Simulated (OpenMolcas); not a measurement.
## Pa3+: moving or changing the point charges

Pa3+ among 6 point charges of -0.5 e arranged as a trigonal antiprism (D3d), 2.64 Å from the ion, with a polar angle of 50.4° against the regular 54.74°.
```
   0.0000    2.0329    1.6843  -0.50
  -1.7605   -1.0164    1.6843  -0.50
   1.7605   -1.0164    1.6843  -0.50
   0.0000   -2.0329   -1.6843  -0.50
   1.7605    1.0164   -1.6843  -0.50
  -1.7605    1.0164   -1.6843  -0.50
```

```yaml
Program: OpenMolcas
Method: CASSCF
Basis: ANO-RCC-VDZP [8s7p5d3f1g]
Scalar_Hamiltonian: DKH2, point nucleus
Active_space: 2 electrons in 7 orbitals (5f)
State_averaging: 2S+1 = 3 even, 21 roots; 2S+1 = 1 even, 28 roots kept (CI in the orbitals of an earlier block)
Spin-orbit_coupling: state interaction with AMFI integrals over the reference wave functions
```

Runs around this geometry, states (labels of D3, the rotations of D3d). Energies in cm-1 above the lowest state or level, χT in cm3 K/mol.

```
R (Å)  q (e)  Ground state  First state of that spin  First gap with spin-orbit (degeneracies)  Width of lowest J  χT at 300 K
 2.64  -0.25            3E                  3A2 49.1                               29.7 (1, 2)                333        1.661
 2.64   -0.5            3E                  3A2 91.8                               60.1 (1, 2)                664        1.606
 2.79   -0.5            3E                   3E 73.5                               26.8 (1, 2)                524        1.632
 3.15   -0.5            3E                   3E 14.1                               13.0 (2, 1)                327        1.664
```

Taking the width of the lowest J multiplet as R^-n, n = -ln(327 / 664) / ln(3.15 / 2.64) = 4.0 between the shortest and longest distance.

Scaling the charges by -0.25 / -0.5 = 0.50 scales the width of the lowest J multiplet by 333 / 664 = 0.50; with fixed orbitals a first-order splitting would follow the charge.

Point charges carry no covalency, so the field is a model and not that of real ligands. No measured value stands beside these numbers.

Timing: 4 timed runs behind this took 6.3 to 13 s of wall time each, on one thread of Intel Xeon Platinum 8259CL (Skylake/Cascade Lake), where recorded. Launch command: `OMP_NUM_THREADS=1 MOLCAS_MEM=2252 MOLCAS_PROJECT=a pymolcas a.inp > a.log`. Some hosts were shared with other jobs.
